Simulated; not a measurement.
Reactions of `[SiH3]OB(O[SiH3])O[SiH3]`.

Gas-phase electronic energies from the program, PBE0-D4/def2-TZVP geometries. CCSD(T)/CBS is the MP2 limit (def2-TZVPP, def2-QZVPP) plus CCSD(T) − MP2 in def2-TZVPP, frozen cores. This one scheme is used for every species. def2 core potentials past Kr. For Se, Te outer-core shells are correlated without core-valence functions, which leaves a few kJ/mol of doubt a bond. Scalar relativity is left out up to krypton. One conformer a species, not always the lowest.

```
                                                                                reaction  CCSD(T)/CBS(def2) (eV)
     `[SiH3]OB(O[SiH3])O[SiH3]` + `OC(F)BCl` → `OC(F)B([SiH3])Cl` + `OB(O[SiH3])O[SiH3]`                    1.21
                     `[SiH3]OB(O[SiH3])O[SiH3]` + H₂S → `[SiH3]OB(S)O[SiH3]` + `O[SiH3]`                       ?
           `[SiH3]OB(O[SiH3])O[SiH3]` + `CC(C)S` → `CC(C)S[SiH3]` + `OB(O[SiH3])O[SiH3]`                       ?
         `[SiH3]OB(O[SiH3])O[SiH3]` + `CC(F)Cl` → `FC(Cl)C[SiH3]` + `OB(O[SiH3])O[SiH3]`                    1.17
          `[SiH3]OB(O[SiH3])O[SiH3]` + `CC[TeH]` → `CC[Te][SiH3]` + `OB(O[SiH3])O[SiH3]`                    0.43
                     `[SiH3]OB(O[SiH3])O[SiH3]` + CH₄ → `CB(O[SiH3])O[SiH3]` + `O[SiH3]`                    1.47
                     `[SiH3]OB(O[SiH3])O[SiH3]` + H₂O → `OB(O[SiH3])O[SiH3]` + `O[SiH3]`                    0.22
 `[SiH3]OB(O[SiH3])O[SiH3]` + `S[CH2][ZnH]` → `[SiH3]OB(S)O[SiH3]` + `[SiH3]O[CH2][ZnH]`                    1.44
                            `[SiH3]OB(O[SiH3])O[SiH3]` → `OB(O[SiH3])O[SiH3]` + `[SiH2]`                       ?
`[SiH3]OB(O[SiH3])O[SiH3]` + `N[SiH2][SeH]` → `N[SiH2][Se][SiH3]` + `OB(O[SiH3])O[SiH3]`                    0.36
```

(1) Fill in the missing values. (Best estimate.)

Largest T1 diagnostic: 0.014, for `S[CH2][ZnH]`.

Answers

(1) The program gave: `[SiH3]OB(O[SiH3])O[SiH3]` + H₂S → `[SiH3]OB(S)O[SiH3]` + `O[SiH3]`: +0.83 eV; `[SiH3]OB(O[SiH3])O[SiH3]` + `CC(C)S` → `CC(C)S[SiH3]` + `OB(O[SiH3])O[SiH3]`: +0.49 eV; `[SiH3]OB(O[SiH3])O[SiH3]` → `OB(O[SiH3])O[SiH3]` + `[SiH2]`: +3.51 eV.

Wall times of runs on species here (3 to 16 atoms): PBE0-D4/def2-TZVPP single point (21 runs), 0.2 to 6 s each on 2 to 4 threads, plus one NVIDIA H100 GPU for 5 of the runs; PBE0-D4/def2-TZVP vibrational analysis (14 runs), 0.8 s to 5.2 min each on 2 to 4 threads, plus one NVIDIA H100 GPU for one of the runs. They ran on various AMD EPYC and Arm Neoverse processors (where recorded). Some hosts and some GPUs were shared with other jobs. The program was a development build.
